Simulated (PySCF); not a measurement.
Ge(F)(OH)2(NH2) (FGeH₄NO₂), SMILES [OH][Ge]([F])([OH])[NH2]. Heavy atoms are numbered as in [NH2:1][Ge:2]([OH:3])([OH:4])[F:5]. Hydrogens are named by the atom that carries them.

Coordinates come from a PBE0-D3(BJ)/def2-SVP optimisation. One conformer was computed; it need not be the lowest.

The numbers are results of PBE0/def2-TZVP (PySCF), not measurements.

ESP charges are fitted to the potential on shells at 1.4 to 2.0 van der Waals radii. Atomic charges (e), one atom of each kind:

```json
[
 {"atom": "N1 (NH2)", "ESP fit": "-0.99", "IAO": "-0.84", "Mulliken": "(withheld)", "Löwdin": "-0.31", "meta-Löwdin": "-0.72"},
 {"atom": "Ge2", "ESP fit": "1.18", "IAO": "1.61", "Mulliken": "0.95", "Löwdin": "0.21", "meta-Löwdin": "1.51"},
 {"atom": "O3 (OH)", "ESP fit": "-0.70", "IAO": "-0.78", "Mulliken": "(withheld)", "Löwdin": "-0.21", "meta-Löwdin": "-0.74"},
 {"atom": "F5", "ESP fit": "-0.40", "IAO": "-0.55", "Mulliken": "(withheld)", "Löwdin": "-0.15", "meta-Löwdin": "-0.53"},
 {"atom": "H on N1", "ESP fit": "0.40", "IAO": "0.29", "Mulliken": "0.26", "Löwdin": "0.17", "meta-Löwdin": "0.25"},
 {"atom": "H on O3", "ESP fit": "0.40", "IAO": "0.37", "Mulliken": "0.33", "Löwdin": "0.17", "meta-Löwdin": "0.35"}
]
```

Question: Complete the blanks. (The exact figures need the calculation; the answer reports its results.)

Answer: 
- N1 (NH2), Mulliken: -0.64
- O3 (OH), Mulliken: -0.55
- F5, Mulliken: -0.38
